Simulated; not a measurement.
# Nudged elastic band run: CH$_{8}$B$_{2}$Si

The input (input.yaml):

```yaml
crystal:
  periodic: [false, false, false]
  atoms:
    - { symbol: B, position_ang: [-1.707468, 1.373543, 0.168551] }
    - { symbol: B, position_ang: [-0.260329, 0.799132, 0.708267] }
    - { symbol: C, position_ang: [0.238895, -0.674048, 0.745128] }
    - { symbol: Si, position_ang: [1.155978, -0.96842, -0.893821] }
    - { symbol: H, position_ang: [-1.918071, 1.662189, -0.981095] }
    - { symbol: H, position_ang: [-2.620962, 1.591627, 0.922685] }
    - { symbol: H, position_ang: [0.533932, 1.643376, 1.065698] }
    - { symbol: H, position_ang: [-0.548734, -1.438641, 0.786032] }
    - { symbol: H, position_ang: [0.98096, -0.869949, 1.531868] }
    - { symbol: H, position_ang: [2.241991, 0.033205, -1.08734] }
    - { symbol: H, position_ang: [1.764614, -2.329663, -0.886002] }
    - { symbol: H, position_ang: [0.216295, -0.877451, -2.046071] }
magnetization:
  spin_polarized: true
basis:
  gaussian: { orbitals: "6-31G*" }
hamiltonian:
  xc: r2scan
  dispersion: d4
neb:
  order_check: false
  images: 9
  f_tol: 0.05
  max_iterations: 56
  final_atoms:
    - { symbol: B, position_ang: [-1.45765613, 1.19659502, 1.26308235] }
    - { symbol: B, position_ang: [-0.09224108, 0.34424516, 1.43223] }
    - { symbol: C, position_ang: [1.08299405, -0.41215257, 1.46300575] }
    - { symbol: Si, position_ang: [1.63937162, -0.99125069, -0.21650753] }
    - { symbol: H, position_ang: [-1.95269262, 1.36494822, 0.18373342] }
    - { symbol: H, position_ang: [-2.01764825, 1.67727843, 2.20833198] }
    - { symbol: H, position_ang: [-1.80344931, 0.68206213, -3.31406566] }
    - { symbol: H, position_ang: [-2.37347827, 0.21451296, -3.23797632] }
    - { symbol: H, position_ang: [1.67621815, -0.67581622, 2.33760907] }
    - { symbol: H, position_ang: [2.99274727, -0.46134352, -0.55252388] }
    - { symbol: H, position_ang: [1.70750151, -2.47974789, -0.28638814] }
    - { symbol: H, position_ang: [0.67543407, -0.51443104, -1.24663104] }
  initial_path:
    images:
      - { positions_ang: [[-1.707468, 1.373543, 0.168551], [-0.260329, 0.799132, 0.708267], [0.238895, -0.674048, 0.745128], [1.155978, -0.96842, -0.893821], [-1.918071, 1.662189, -0.981095], [-2.620962, 1.591627, 0.922685], [0.533932, 1.643376, 1.065698], [-0.548734, -1.438641, 0.786032], [0.98096, -0.869949, 1.531868], [2.241991, 0.033205, -1.08734], [1.764614, -2.329663, -0.886002], [0.216295, -0.877451, -2.046071]] }
      - { positions_ang: [[-1.70520802, 1.38075696, 0.30296763], [-0.30991106, 0.7878446, 0.5645613], [0.20237779, -0.66928002, 0.68861231], [1.23415738, -1.01357741, -0.84949088], [-1.97209388, 1.82523816, -0.69401166], [-2.5353852, 1.46062724, 1.09477218], [0.41727429, 1.57466396, 0.65952006], [-0.62248171, -1.2540304, 0.50815581], [0.88379787, -0.80052193, 1.53386426], [2.3048539, -0.01320963, -0.99440243], [1.81034666, -2.36190769, -0.74114788], [0.36937299, -0.97170385, -2.03950071]] }
      - { positions_ang: [[-1.70294804, 1.38797092, 0.43738427], [-0.35949312, 0.77655721, 0.42085559], [0.16586057, -0.66451203, 0.63209662], [1.31233676, -1.05873483, -0.80516075], [-2.02611676, 1.98828733, -0.40692832], [-2.44980841, 1.32962749, 1.26685936], [0.30061658, 1.50595193, 0.25334213], [-0.69622943, -1.0694198, 0.23027963], [0.78663573, -0.73109487, 1.53586051], [2.36771679, -0.05962426, -0.90146487], [1.85607933, -2.39415239, -0.59629375], [0.52245098, -1.0659567, -2.03293042]] }
      - { positions_ang: [[-1.70068806, 1.39518488, 0.5718009], [-0.40907517, 0.76526981, 0.27714989], [0.12934336, -0.65974405, 0.57558094], [1.39051614, -1.10389224, -0.76083063], [-2.08013964, 2.15133649, -0.11984497], [-2.36423161, 1.19862773, 1.43894654], [0.18395887, 1.43723989, -0.15283581], [-0.76997714, -0.88480919, -0.04759656], [0.6894736, -0.6616678, 1.53785677], [2.43057969, -0.10603889, -0.8085273], [1.90181199, -2.42639708, -0.45143963], [0.67552898, -1.16020955, -2.02636013]] }
      - { positions_ang: [[-1.69842808, 1.40239883, 0.70621753], [-0.45865723, 0.75398242, 0.13344419], [0.09282614, -0.65497606, 0.51906525], [1.46869552, -1.14904965, -0.7165005], [-2.13416252, 2.31438565, 0.16723837], [-2.27865482, 1.06762797, 1.61103372], [0.06730115, 1.36852786, -0.55901375], [-0.84372485, -0.70019859, -0.32547275], [0.59231147, -0.59224073, 1.53985302], [2.49344259, -0.15245352, -0.71558973], [1.94754466, -2.45864178, -0.3065855], [0.82860697, -1.2544624, -2.01978984]] }
      - { positions_ang: [[-1.69616809, 1.40961279, 0.84063416], [-0.50823929, 0.74269502, -0.01026151], [0.05630893, -0.65020808, 0.46254956], [1.5468749, -1.19420706, -0.67217038], [-2.1881854, 2.47743482, 0.45432171], [-2.19307802, 0.93662822, 1.7831209], [-0.04935656, 1.29981582, -0.96519169], [-0.91747256, -0.51558799, -0.60334894], [0.49514934, -0.52281367, 1.54184928], [2.55630548, -0.19886815, -0.62265216], [1.99327732, -2.49088647, -0.16173138], [0.98168496, -1.34871525, -2.01321956]] }
      - { positions_ang: [[-1.6484657, 1.36700924, 0.9251238], [-0.42503965, 0.66300505, 0.27823679], [0.26164595, -0.60259698, 0.6626408], [1.56537425, -1.15361579, -0.58103781], [-2.14108684, 2.2549375, 0.40020405], [-2.15799206, 1.08475826, 1.86816312], [-0.40017511, 1.17626508, -1.43496648], [-1.20867371, -0.3695678, -1.13027441], [0.7313631, -0.55341418, 1.70100124], [2.64359384, -0.25136322, -0.60862651], [1.93612216, -2.48865876, -0.18666273], [0.92043478, -1.18185841, -1.85990185]] }
      - { positions_ang: [[-1.60076331, 1.32440569, 1.00961344], [-0.34184001, 0.58331508, 0.56673509], [0.46698297, -0.55498588, 0.86273204], [1.58387359, -1.11302452, -0.48990524], [-2.09398829, 2.03244018, 0.34608639], [-2.12290611, 1.2328883, 1.95320533], [-0.75099366, 1.05271434, -1.90474127], [-1.49987485, -0.22354761, -1.65719989], [0.96757686, -0.58401469, 1.86015319], [2.7308822, -0.3038583, -0.59460085], [1.878967, -2.48643104, -0.21159408], [0.8591846, -1.01500156, -1.70658415]] }
      - { positions_ang: [[-1.55306092, 1.28180213, 1.09410307], [-0.25864036, 0.5036251, 0.85523339], [0.67232, -0.50737477, 1.06282328], [1.60237293, -1.07243324, -0.39877267], [-2.04688973, 1.80994286, 0.29196874], [-2.08782016, 1.38101834, 2.03824755], [-1.10181221, 0.92916361, -2.37451607], [-1.79107599, -0.07752742, -2.18412537], [1.20379062, -0.6146152, 2.01930515], [2.81817056, -0.35635337, -0.5805752], [1.82181183, -2.48420332, -0.23652544], [0.79793443, -0.84814472, -1.55326645]] }
      - { positions_ang: [[-1.50535853, 1.23919858, 1.17859271], [-0.17544072, 0.42393513, 1.1437317], [0.87765702, -0.45976367, 1.26291451], [1.62087227, -1.03184197, -0.3076401], [-1.99979117, 1.58744554, 0.23785108], [-2.0527342, 1.52914839, 2.12328977], [-1.45263076, 0.80561287, -2.84429086], [-2.08227713, 0.06849277, -2.71105084], [1.44000438, -0.64521571, 2.17845711], [2.90545892, -0.40884845, -0.56654954], [1.76465667, -2.48197561, -0.26145679], [0.73668425, -0.68128788, -1.39994874]] }
      - { positions_ang: [[-1.45765613, 1.19659502, 1.26308235], [-0.09224108, 0.34424516, 1.43223], [1.08299405, -0.41215257, 1.46300575], [1.63937162, -0.99125069, -0.21650753], [-1.95269262, 1.36494822, 0.18373342], [-2.01764825, 1.67727843, 2.20833198], [-1.80344931, 0.68206213, -3.31406566], [-2.37347827, 0.21451296, -3.23797632], [1.67621815, -0.67581622, 2.33760907], [2.99274727, -0.46134352, -0.55252388], [1.70750151, -2.47974789, -0.28638814], [0.67543407, -0.51443104, -1.24663104]] }
```

Run as:

```bash
$ dft run input.yaml --threads 2 --pin off --max-ram 3072MiB --backend cpu --events-out ev --progress --plain --runs-dir out
```

Output, in part (warnings, iteration lines, the closing report on the highest movable image, with atoms numbered from 0):

```
NEB end point (image 0): max|allowed force component| = 1.860e-2 eV/Å (the criterion of neb.relax_end_points is 1.000e-2)
NEB end point (image 10): max|allowed force component| = 1.532e-2 eV/Å (the criterion of neb.relax_end_points is 1.000e-2)
NEB iter   1: max|band force component| = 6.684e0 eV/Å  barrier→ = 6.2893 eV  barrier← = 4.6043 eV  Δτ_max = 0.2000 Å  (613 SCF iters)
NEB iter   2: max|band force component| = 4.717e0 eV/Å  barrier→ = 3.8831 eV  barrier← = 2.1982 eV  Δτ_max = 0.2000 Å  (349 SCF iters)
NEB iter   3: max|band force component| = 4.866e0 eV/Å  barrier→ = 2.8803 eV  barrier← = 1.1953 eV  Δτ_max = 0.1026 Å  (323 SCF iters)
NEB iter   4: max|band force component| = 1.379e0 eV/Å  barrier→ = 2.3735 eV  barrier← = 0.6885 eV  Δτ_max = 0.2000 Å  (297 SCF iters)
NEB iter   5: max|band force component| = 3.326e0 eV/Å  barrier→ = 2.4873 eV  barrier← = 0.8023 eV  Δτ_max = 0.1008 Å  (301 SCF iters)
NEB iter   6: max|band force component| = 9.934e-1 eV/Å  barrier→ = 2.1624 eV  barrier← = 0.4774 eV  Δτ_max = 0.1971 Å  (294 SCF iters)
NEB iter   7: max|band force component| = 6.117e-1 eV/Å  barrier→ = 2.2228 eV  barrier← = 0.5378 eV  Δτ_max = 0.2000 Å  (295 SCF iters)
NEB iter   8: max|band force component| = 5.063e-1 eV/Å  barrier→ = 2.0899 eV  barrier← = 0.4049 eV  Δτ_max = 0.1750 Å  (292 SCF iters)
NEB iter   9: max|band force component| = 5.905e-1 eV/Å  barrier→ = 2.0945 eV  barrier← = 0.4095 eV  Δτ_max = 0.0718 Å  (293 SCF iters)
NEB iter  10: max|band force component| = 2.873e-1 eV/Å  barrier→ = 2.0867 eV  barrier← = 0.4018 eV  CI = image 6  Δτ_max = 0.0883 Å  (296 SCF iters)
NEB iter  11: max|band force component| = 4.321e-1 eV/Å  barrier→ = 2.1399 eV  barrier← = 0.4549 eV  CI = image 6  Δτ_max = 0.0442 Å  (297 SCF iters)
NEB iter  12: max|band force component| = 4.874e-1 eV/Å  barrier→ = 2.1769 eV  barrier← = 0.4919 eV  CI = image 6  Δτ_max = 0.0877 Å  (284 SCF iters)
NEB iter  13: max|band force component| = 7.150e-1 eV/Å  barrier→ = 2.2629 eV  barrier← = 0.5779 eV  CI = image 6  Δτ_max = 0.0881 Å  (285 SCF iters)
NEB iter  14: max|band force component| = 7.078e-1 eV/Å  barrier→ = 2.3020 eV  barrier← = 0.6170 eV  CI = image 6  Δτ_max = 0.1763 Å  (288 SCF iters)
NEB iter  15: max|band force component| = 7.637e-1 eV/Å  barrier→ = 2.3699 eV  barrier← = 0.6849 eV  CI = image 6  Δτ_max = 0.1997 Å  (287 SCF iters)
NEB iter  16: max|band force component| = 7.344e-1 eV/Å  barrier→ = 2.4294 eV  barrier← = 0.7445 eV  CI = image 6  Δτ_max = 0.1990 Å  (297 SCF iters)
NEB iter  17: max|band force component| = 7.548e-1 eV/Å  barrier→ = 2.4424 eV  barrier← = 0.7575 eV  CI = image 6  Δτ_max = 0.1000 Å  (291 SCF iters)
NEB iter  18: max|band force component| = 4.772e-1 eV/Å  barrier→ = 2.4027 eV  barrier← = 0.7177 eV  CI = image 6  Δτ_max = 0.1000 Å  (292 SCF iters)
NEB iter  19: max|band force component| = 3.299e-1 eV/Å  barrier→ = 2.3766 eV  barrier← = 0.6916 eV  CI = image 6  Δτ_max = 0.0996 Å  (289 SCF iters)
NEB iter  20: max|band force component| = 2.485e-1 eV/Å  barrier→ = 2.3635 eV  barrier← = 0.6785 eV  CI = image 6  Δτ_max = 0.0758 Å  (287 SCF iters)
NEB iter  21: max|band force component| = 2.780e-1 eV/Å  barrier→ = 2.3579 eV  barrier← = 0.6729 eV  CI = image 6  Δτ_max = 0.0380 Å  (280 SCF iters)
NEB iter  22: max|band force component| = 1.409e-1 eV/Å  barrier→ = 2.3548 eV  barrier← = 0.6698 eV  CI = image 6  Δτ_max = 0.0380 Å  (294 SCF iters)
NEB iter  23: max|band force component| = 6.589e-2 eV/Å  barrier→ = 2.3523 eV  barrier← = 0.6673 eV  CI = image 6  Δτ_max = 0.0759 Å  (276 SCF iters)
NEB iter  24: max|band force component| = 8.168e-2 eV/Å  barrier→ = 2.3494 eV  barrier← = 0.6644 eV  CI = image 6  Δτ_max = 0.0380 Å  (276 SCF iters)
NEB iter  25: max|band force component| = 5.985e-2 eV/Å  barrier→ = 2.3483 eV  barrier← = 0.6633 eV  CI = image 6  Δτ_max = 0.0382 Å  (276 SCF iters)
NEB iter  26: max|band force component| = 1.365e-1 eV/Å  barrier→ = 2.3475 eV  barrier← = 0.6625 eV  CI = image 6  Δτ_max = 0.0190 Å  (283 SCF iters)
NEB iter  27: max|band force component| = 8.127e-2 eV/Å  barrier→ = 2.3472 eV  barrier← = 0.6622 eV  CI = image 6  Δτ_max = 0.0190 Å  (272 SCF iters)
NEB iter  28: max|band force component| = 3.420e-2 eV/Å  barrier→ = 2.3470 eV  barrier← = 0.6620 eV  CI = image 6  Δτ_max = 0.0000 Å  (591 SCF iters)
Total energy: -10390.74667560 eV, -381.8528972274 hartree
Atom 0 at    -1.821676     1.457817     0.926267 Å, force     0.008313     0.001314    -0.006700 eV/Å
Atom 1 at    -0.579606     0.711272     0.090295 Å, force     0.006776    -0.013804    -0.017146 eV/Å
Atom 2 at     0.426536    -0.299694     0.473925 Å, force     0.010076     0.015603    -0.001399 eV/Å
Atom 3 at     1.628963    -1.203291    -0.635310 Å, force    -0.006858     0.002853     0.001846 eV/Å
Atom 4 at    -2.949555     1.475343     0.506160 Å, force    -0.003217    -0.002558     0.001788 eV/Å
Atom 5 at    -1.642561     2.016061     1.976092 Å, force    -0.001680     0.000716     0.002733 eV/Å
Atom 6 at    -0.624009     0.875896    -1.176213 Å, force    -0.002750     0.001005     0.017310 eV/Å
Atom 7 at    -0.743072    -0.177190    -0.825675 Å, force    -0.011030     0.002540    -0.004281 eV/Å
Atom 8 at     0.465535    -0.593805     1.532159 Å, force    -0.001483    -0.004927     0.001241 eV/Å
Atom 9 at     3.018843    -0.791692    -0.288023 Å, force     0.000730    -0.000188     0.003168 eV/Å
Atom 10 at     1.553454    -2.686279    -0.492176 Å, force    -0.000642    -0.001625    -0.000954 eV/Å
Atom 11 at     1.344248    -0.839537    -2.053602 Å, force     0.001765    -0.000929     0.002394 eV/Å
Dipole moment:     0.063590    -0.183825    -0.104199 e Å
```

The forces met the threshold. The profile has 2 maxima (images 3, 6) with wells between them (image 4): this band takes more than one step, which may be the mechanism or a detour left from its start path. Neighbouring images differ by up to 2.1 eV, so the band resolves the path poorly. A vibrational analysis at the climbing image gives one clearly imaginary mode, 1018i cm⁻¹: a first-order saddle point. The orbitals were unrestricted but ended closed-shell.

Final band (atoms are numbered from 1 in the order of the input):

| image | path coordinate (Å) | energy (eV) | B2–H7 (Å) | C3–H8 (Å) | H7–H8 (Å) |
| --- | --- | --- | --- | --- | --- |
| 0 | 0.00 | 0.00 | 1.21 | 1.10 | 3.28 |
| 1 | 1.53 | 0.05 | 1.21 | 1.10 | 3.31 |
| 2 | 3.06 | 0.17 | 1.21 | 1.10 | 3.28 |
| 3 | 4.59 | 0.17 | 1.21 | 1.11 | 2.88 |
| 4 | 6.12 | 0.06 | 1.21 | 1.10 | 2.61 |
| 5 | 7.65 | 0.22 | 1.21 | 1.11 | 2.59 |
| 6 | 9.18 | 2.35 | 1.28 | 1.75 | 1.12 |
| 7 | 10.50 | 1.91 | 2.28 | 2.67 | 0.75 |
| 8 | 11.81 | 1.75 | 3.28 | 3.73 | 0.74 |
| 9 | 13.13 | 1.70 | 4.09 | 4.83 | 0.74 |
| 10 | 14.45 | 1.68 | 5.06 | 5.87 | 0.74 |

The run took 9.6 min on 2 threads of Intel(R) Xeon(R) Platinum 8488C (Sapphire Rapids), with other jobs on the host, peak memory 0.28 GiB.
